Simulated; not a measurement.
C$_{2}$H$_{6}$FNOSi (`C[SiH2]OC(=N)F`). Total charge 0; spin multiplicity 1.

Z-matrix (Å, degrees):
```
C
Si 1 1.848
H 1 1.093 2 110.2
H 1 1.092 2 110.7 3 119.8
H 1 1.092 2 110.7 3 -119.8
O 2 1.681 1 105.9 3 -179.9
H 2 1.486 1 113.0 3 62.2
H 2 1.486 1 113.0 3 -62.0
C 6 1.325 2 124.9 1 -179.9
N 9 1.250 6 132.4 2 0.0
F 9 1.321 6 108.5 2 -180.0
H 10 1.014 9 112.8 6 0.0
```

(1) What are the harmonic wavenumbers in cm⁻¹ at PBE0-D4/def2-TZVP (finite differences of forces, unscaled)? (Best estimate.)

(2) Is this a minimum?

(3) Give the ideal-gas thermochemistry at 298.15 K and 1 bar (rigid rotor, harmonic oscillator; point group Cs, symmetry number 1).

(4) And at 400, 500, 600, 800 and 1000 K?

Results:

(1) Computed: 35, 76, 120, 155, 227, 461, 507, 603, 698, 711, 753, 774, 795, 826, 880, 921, 970, 1023, 1124, 1285, 1365, 1443, 1447, 1789, 2229, 2230, 3057, 3142, 3150, 3565.

(2) Yes, all 30 modes are real.

(3) Zero-point energy 217.5 kJ/mol; H(298) − E = 240.3 kJ/mol; entropy 370.3 J/(mol·K), of which translation 167.2, rotation 115.1, vibration 88.1; G(298) − E = 129.9 kJ/mol. Modes under 100 cm⁻¹ are hindered rotations or soft bends, so the harmonic entropy is rough.

(4) 
| T (K) | H − E (kJ/mol) | S (J/mol/K) | G − E (kJ/mol) |
| --- | --- | --- | --- |
| 400 | 253.6 | 408.5 | 90.2 |
| 500 | 269.0 | 442.8 | 47.7 |
| 600 | 286.3 | 474.2 | 1.8 |
| 800 | 325.1 | 529.8 | -98.8 |
| 1000 | 368.0 | 577.6 | -209.6 |

Wall-clock times of runs on this molecule (12 atoms): PBE0-D4/def2-TZVP relaxation, 50 s; PBE0-D4/def2-TZVP vibrational analysis, 3.5 min. They ran on 4 threads of Arm Neoverse V1. The hosts were shared with other jobs. The program was a development build.
